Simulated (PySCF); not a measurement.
# Circular dichroism: SMILES C(=C=C(B(C)C)[SiH3])[SiH3], C5H13BSi2

Geometry:
```json
{"atom": "C1", "x (Å)": "-1.312", "y (Å)": "-0.284", "z (Å)": "-2.439"}
{"atom": "B2", "x (Å)": "-1.515", "y (Å)": "0.507", "z (Å)": "-1.098"}
{"atom": "C3", "x (Å)": "-2.643", "y (Å)": "1.599", "z (Å)": "-0.970"}
{"atom": "C4", "x (Å)": "-0.592", "y (Å)": "0.242", "z (Å)": "0.150"}
{"atom": "Si5", "x (Å)": "-0.719", "y (Å)": "1.227", "z (Å)": "1.745"}
{"atom": "C6", "x (Å)": "0.313", "y (Å)": "-0.712", "z (Å)": "0.086"}
{"atom": "C7", "x (Å)": "1.237", "y (Å)": "-1.634", "z (Å)": "-0.003"}
{"atom": "Si8", "x (Å)": "2.944", "y (Å)": "-1.230", "z (Å)": "-0.650"}
{"atom": "H9", "x (Å)": "-2.277", "y (Å)": "-0.644", "z (Å)": "-2.832"}
{"atom": "H10", "x (Å)": "-0.600", "y (Å)": "-1.120", "z (Å)": "-2.396"}
{"atom": "H11", "x (Å)": "-0.946", "y (Å)": "0.436", "z (Å)": "-3.195"}
{"atom": "H12", "x (Å)": "-3.386", "y (Å)": "1.255", "z (Å)": "-0.226"}
{"atom": "H13", "x (Å)": "-3.180", "y (Å)": "1.810", "z (Å)": "-1.906"}
{"atom": "H14", "x (Å)": "-2.248", "y (Å)": "2.548", "z (Å)": "-0.568"}
{"atom": "H15", "x (Å)": "-0.492", "y (Å)": "2.681", "z (Å)": "1.477"}
{"atom": "H16", "x (Å)": "-2.083", "y (Å)": "1.082", "z (Å)": "2.339"}
{"atom": "H17", "x (Å)": "0.298", "y (Å)": "0.748", "z (Å)": "2.728"}
{"atom": "H18", "x (Å)": "0.991", "y (Å)": "-2.659", "z (Å)": "0.305"}
{"atom": "H19", "x (Å)": "3.977", "y (Å)": "-1.461", "z (Å)": "0.406"}
{"atom": "H20", "x (Å)": "2.972", "y (Å)": "0.201", "z (Å)": "-1.069"}
{"atom": "H21", "x (Å)": "3.276", "y (Å)": "-2.104", "z (Å)": "-1.816"}
```

Level of theory: TDDFT CAM-B3LYP/aug-cc-pVDZ circular dichroism and optical rotation, one conformer, IEF-PCM water (non-equilibrium linear response, no local-field factor) in PySCF 2.14.0. Geometry: PBE0-D3(BJ)/def2-SVP.

No stereocentre is labelled: unless the shape is locked (an allene, a helicene, a hindered biaryl), the mirror image is equally populated and a measured rotation or CD is zero.

**Question.** Which excitations and rotatory strengths does the calculation give?

**Answer.** Rotatory strengths R in 10⁻⁴⁰ esu² cm², velocity form and length form (origin at the centre of mass); f in length form.
| state | E (eV) | λ (nm) | f | R (velocity) | R (length) | main |
| --- | --- | --- | --- | --- | --- | --- |
| 1 | 4.58 | 271 | 0.001 | +1.3 | +1.4 | HOMO→LUMO 0.92 |
| 2 | 5.70 | 217 | 0.338 | +13.2 | +13.2 | HOMO−1→LUMO 0.88 |
| 3 | 6.04 | 205 | 0.002 | +25.5 | +25.5 | HOMO−2→LUMO 0.41, HOMO−1→LUMO+5 0.19 |
| 4 | 6.09 | 204 | 0.003 | -10.3 | -10.1 | HOMO−2→LUMO 0.45, HOMO−1→LUMO+5 0.17 |
| 5 | 6.41 | 193 | 0.090 | +85.8 | +86.5 | HOMO→LUMO+1 0.67, HOMO→LUMO+4 0.08 |
| 6 | 6.51 | 191 | 0.857 | -130.7 | -130.0 | HOMO→LUMO+5 0.40, HOMO→LUMO+2 0.27 |
| 7 | 6.64 | 187 | 0.004 | +3.7 | +3.3 | HOMO−3→LUMO 0.59 |
| 8 | 6.83 | 181 | 0.002 | +7.5 | +7.7 | HOMO−1→LUMO+1 0.63, HOMO−1→LUMO+5 0.08 |
| 9 | 7.14 | 174 | 0.013 | +5.6 | +5.9 | HOMO→LUMO+4 0.48, HOMO→LUMO+3 0.16 |
| 10 | 7.21 | 172 | 0.0006 | -0.1 | -0.7 | HOMO→LUMO+3 0.23, HOMO−3→LUMO 0.11 |
| 11 | 7.28 | 170 | 0.010 | +8.9 | +10.1 | HOMO→LUMO+9 0.19, HOMO→LUMO+3 0.17 |
| 12 | 7.32 | 169 | 0.048 | -32.5 | -32.9 | HOMO→LUMO+2 0.40, HOMO→LUMO+5 0.16 |

Among the states computed, the strongest CD band (largest |R|) is state 6. The largest dissymmetry factor in size, g = 4R/(D+G), with D and G the electric and magnetic dipole strengths, is +0.11 for state 3 (velocity form, f = 0.002), among bands with |R| over 0.5. The mirror image has the same energies and oscillator strengths and all R with the opposite sign.

The PySCF run behind this (21 atoms in its input) took 5 min of wall time on one thread of Arm Neoverse V1, with a peak memory of 1.6 GiB. The host was shared with other jobs.
